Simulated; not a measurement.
Consider the formal exchange of groups at the Si–C bond: `O=CNC(F)[SiH3]` + `C=[CH][AlH][CH3]` → `C=[CH][Al]([CH3])[SiH3]` + `O=CNCF`.

Calculated with an electronic-structure code (gas phase, PBE0-D4/def2-TZVP geometries, no zero-point term in ΔE). CCSD(T)/CBS is the MP2 limit (def2-TZVPP, def2-QZVPP) plus CCSD(T) − MP2 in def2-TZVPP, frozen cores. DFT in def2-TZVPP. B3LYP here is the variant with VWN-RPA as its local correlation; programs differ in this. One conformer a species, not always the lowest.

```json
{"level": "PBE-D4", "ΔE (kJ/mol)": "-43.8", "difference from CCSD(T)/CBS": "-8.8"}
{"level": "r2SCAN-D4", "ΔE (kJ/mol)": "-37.4", "difference from CCSD(T)/CBS": "-2.4"}
{"level": "PBE0-D4", "ΔE (kJ/mol)": "-44.8", "difference from CCSD(T)/CBS": "-9.8"}
{"level": "B3LYP-D4", "ΔE (kJ/mol)": "-33.2", "difference from CCSD(T)/CBS": "1.8"}
{"level": "ωB97X-V", "ΔE (kJ/mol)": "-33.3", "difference from CCSD(T)/CBS": "1.7"}
{"level": "ωB97M-V", "ΔE (kJ/mol)": "-27.6", "difference from CCSD(T)/CBS": "7.4"}
{"level": "B2PLYP", "ΔE (kJ/mol)": "-33.5", "difference from CCSD(T)/CBS": "1.5"}
{"level": "PBE", "ΔE (kJ/mol)": "-45.0", "difference from CCSD(T)/CBS": "-10.0"}
{"level": "r2SCAN", "ΔE (kJ/mol)": "-37.6", "difference from CCSD(T)/CBS": "-2.6"}
{"level": "PBE0", "ΔE (kJ/mol)": "-45.6", "difference from CCSD(T)/CBS": "-10.6"}
{"level": "B3LYP", "ΔE (kJ/mol)": "-35.2", "difference from CCSD(T)/CBS": "-0.2"}
{"level": "HF/def2-TZVPP", "ΔE (kJ/mol)": "-34.1", "difference from CCSD(T)/CBS": "0.9"}
{"level": "MP2/def2-TZVPP", "ΔE (kJ/mol)": "-32.1", "difference from CCSD(T)/CBS": "2.9"}
{"level": "SCS-MP2/def2-TZVPP", "ΔE (kJ/mol)": "-31.0", "difference from CCSD(T)/CBS": "4.0"}
{"level": "CCSD/def2-TZVPP", "ΔE (kJ/mol)": "-37.7", "difference from CCSD(T)/CBS": "-2.7"}
{"level": "CCSD(T)/def2-TZVPP", "ΔE (kJ/mol)": "-37.6", "difference from CCSD(T)/CBS": "-2.6"}
{"level": "HF/def2-QZVPP", "ΔE (kJ/mol)": "-33.3", "difference from CCSD(T)/CBS": "1.7"}
{"level": "MP2/def2-QZVPP", "ΔE (kJ/mol)": "-30.3", "difference from CCSD(T)/CBS": "4.7"}
{"level": "SCS-MP2/def2-QZVPP", "ΔE (kJ/mol)": "-29.4", "difference from CCSD(T)/CBS": "5.6"}
{"level": "HF/CBS(def2)", "ΔE (kJ/mol)": "-33.2", "difference from CCSD(T)/CBS": "1.8"}
{"level": "MP2/CBS(def2)", "ΔE (kJ/mol)": "-29.5", "difference from CCSD(T)/CBS": "5.5"}
{"level": "CCSD/CBS(def2)", "ΔE (kJ/mol)": "-35.1", "difference from CCSD(T)/CBS": "-0.1"}
{"level": "CCSD(T)/CBS", "ΔE (kJ/mol)": "-35.0", "difference from CCSD(T)/CBS": "0"}
```

Largest T1 diagnostic among the species: 0.015.

CCSD(T)/CBS has its own doubt, a few kJ/mol and more with outer-core shells, so smaller differences from it don't rank the levels.

Wall times of runs on species here (9 to 14 atoms): PBE-D4/def2-TZVPP single point (4 runs), 1.9 to 3.4 s each on 2 to 4 threads; r2SCAN-D4/def2-TZVPP single point (4 runs), 3.1 to 6.5 s each on 2 to 4 threads; B97M-V/def2-TZVPP single point (2 runs), 8 s each on 2 threads; wB97M-V/def2-TZVPP single point (4 runs), 7 to 16 s each on 2 to 4 threads; PBE0-D4/def2-TZVP relaxation (4 runs), 17 to 81 s each on 2 to 4 threads; CCSD(T)/def2-TZVPP single point (4 runs), 32 s to 13 min each on 2 to 4 threads. They ran on various AMD EPYC and Arm Neoverse processors (where recorded). Some hosts were shared with other jobs. The program was a development build.
